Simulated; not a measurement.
The numbers below are computed, except where a source is named.
Initial-state core-level shifts of neutral nobelium when its valence configuration changes from [Rn] 5f14 7s2. Level of theory: Dirac Kohn-Sham, BLYP, spin-unpolarised, spherical densities, finite nucleus; open shells fill j = l - 1/2 first; Fermi nuclear charge, rms radius 5.9 fm (estimated from 0.836 A^(1/3) + 0.57 fm) (a radial shooting solver on a logarithmic mesh with Libxc functionals). Shifts are changes of the shell-averaged eigenvalues in eV (positive: less bound); the change of the density at the nucleus, which sets a Mossbauer isomer shift, is in e/bohr^3, on a base of 1.45e+07.

valence,3s,3d,5d,6s,density at nucleus
5f14 6d2,-0.207,-0.201,-0.149,-0.046,-597
5f13 6d2 7s1,-5.434,-5.421,-5.067,-3.593,-56
5f13.5 6d2 7s0.5,-2.644,-2.634,-2.453,-1.707,-343
5f12 6d2 7s2,-12.031,-12.008,-11.171,-8.010,+637
5f14 7s1 7p1,-1.379,-1.379,-1.392,-1.425,-249
5f14 7s0.5 7p1.5,-1.998,-1.998,-2.018,-2.066,-392
5f14 6d1 7s1,-0.111,-0.108,-0.082,-0.030,-300
5f13 7s2 7p1,-8.209,-8.205,-7.919,-6.564,+446
5f14 7p2,-2.585,-2.586,-2.612,-2.675,-545

Run times: 10 timed runs behind this took 0.16 to 0.2 s of wall time each (median 0.17 s), on one thread (processor not recorded).
